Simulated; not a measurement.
Results of a calculation; reference values are marked as such.
Exchange energies: the exact (Fock) value of the Kohn-Sham orbitals and density-functional approximations, as 100 (|E| - |E exact|)/|E exact|, negative where the magnitude is too small. Species: Mg+ [Ne] 3s1; Fr [Rn] 7s1. Level of theory: non-relativistic Kohn-Sham, PBE, spin-polarised, spherical densities, point nucleus (a radial shooting solver on a logarithmic mesh with Libxc functionals). Every spin shell is full or empty, so the densities are truly spherical. Functionals are evaluated on that one density, not self-consistently.

[
 {"functional": "exact (hartree)", "Mg+": "-15.8192", "Fr": "-394.333"},
 {"functional": "LDA", "Mg+": "-8.57", "Fr": "-3.70"},
 {"functional": "B88", "Mg+": "+0.13", "Fr": "+0.02"},
 {"functional": "PBE", "Mg+": "-0.44", "Fr": "-0.38"},
 {"functional": "revPBE", "Mg+": "+0.08", "Fr": "-0.30"},
 {"functional": "PW91", "Mg+": "-0.03", "Fr": "0.00"},
 {"functional": "PW86", "Mg+": "+0.75", "Fr": "-0.46"},
 {"functional": "OPTX", "Mg+": "+0.06", "Fr": "+1.94"},
 {"functional": "EV93", "Mg+": "+1.84", "Fr": "-0.58"},
 {"functional": "TPSS", "Mg+": "+0.43", "Fr": "-0.49"},
 {"functional": "revTPSS", "Mg+": "-0.18", "Fr": "-0.94"},
 {"functional": "SCAN", "Mg+": "+0.37", "Fr": "+0.01"},
 {"functional": "r2SCAN", "Mg+": "+0.17", "Fr": "-0.23"},
 {"functional": "MS2", "Mg+": "+0.33", "Fr": "-0.71"}
]

Of two timed runs behind this, the shorter took 0.19 s of wall time and the longer 0.45 s, on one thread (processor not recorded).
